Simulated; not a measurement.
Np13+, 80 electrons, occupied as [Hg].

All-electron calculation, scalar-relativistic Kohn-Sham, PBE, spin-polarised, spherical densities, finite nucleus; Fermi nuclear charge, rms radius 5.7436 fm. Program: a radial shooting solver on a logarithmic mesh with Libxc functionals.

Energy parts (eV):
total: -781129.21
kinetic: 921754.47
electron-nucleus: -1962887.25
Hartree: 272879.98
exchange-correlation: -12876.40

Orbitals (lengths in bohr, moments of r in powers of bohr; <r^-3> diverges for s and p1/2; r(max) is where P^2 peaks):
[
 {"orbital": "1s", "occ.": "2", "eigenvalue (eV)": "-119238.6", "<1/r>": "125.0", "r(max)": "0.007972", "<r>": "0.01344", "<r^-3>": "-"},
 {"orbital": "2s", "occ.": "2", "eigenvalue (eV)": "-22564.18", "<1/r>": "29.47", "r(max)": "0.04752", "<r>": "0.05640", "<r^-3>": "-"},
 {"orbital": "2p", "occ.": "6", "eigenvalue (eV)": "-18726.27", "<1/r>": "24.49", "r(max)": "0.04071", "<r>": "0.05269", "<r^-3>": "49730"},
 {"orbital": "3s", "occ.": "2", "eigenvalue (eV)": "-5878.347", "<1/r>": "10.86", "r(max)": "0.1346", "<r>": "0.1455", "<r^-3>": "-"},
 {"orbital": "3p", "occ.": "6", "eigenvalue (eV)": "-4815.079", "<1/r>": "9.459", "r(max)": "0.1375", "<r>": "0.1500", "<r^-3>": "12120"},
 {"orbital": "3d", "occ.": "10", "eigenvalue (eV)": "-3904.605", "<1/r>": "8.765", "r(max)": "0.1125", "<r>": "0.1365", "<r^-3>": "1334"},
 {"orbital": "4s", "occ.": "2", "eigenvalue (eV)": "-1665.273", "<1/r>": "4.746", "r(max)": "0.2993", "<r>": "0.3146", "<r^-3>": "-"},
 {"orbital": "4p", "occ.": "6", "eigenvalue (eV)": "-1317.560", "<1/r>": "4.167", "r(max)": "0.3203", "<r>": "0.3391", "<r^-3>": "3209"},
 {"orbital": "4d", "occ.": "10", "eigenvalue (eV)": "-971.9397", "<1/r>": "3.766", "r(max)": "0.3232", "<r>": "0.3515", "<r^-3>": "323.0"},
 {"orbital": "4f", "occ.": "14", "eigenvalue (eV)": "-607.9084", "<1/r>": "3.427", "r(max)": "0.2800", "<r>": "0.3462", "<r^-3>": "72.68"},
 {"orbital": "5s", "occ.": "2", "eigenvalue (eV)": "-531.6643", "<1/r>": "2.165", "r(max)": "0.6187", "<r>": "0.6479", "<r^-3>": "-"},
 {"orbital": "5p", "occ.": "6", "eigenvalue (eV)": "-421.7297", "<1/r>": "1.880", "r(max)": "0.6858", "<r>": "0.7241", "<r^-3>": "794.2"},
 {"orbital": "5d", "occ.": "10", "eigenvalue (eV)": "-305.4881", "<1/r>": "1.601", "r(max)": "0.7666", "<r>": "0.8265", "<r^-3>": "68.96"},
 {"orbital": "6s", "occ.": "2", "eigenvalue (eV)": "-229.4535", "<1/r>": "1.070", "r(max)": "1.225", "<r>": "1.259", "<r^-3>": "-"}
]

The highest occupied level is 6s at -229.45 eV. The density falls to 0.001 e/bohr^3 at r = 2.33 bohr.

Timing: the run behind this took 0.25 s (wall time) on one thread (processor not recorded).
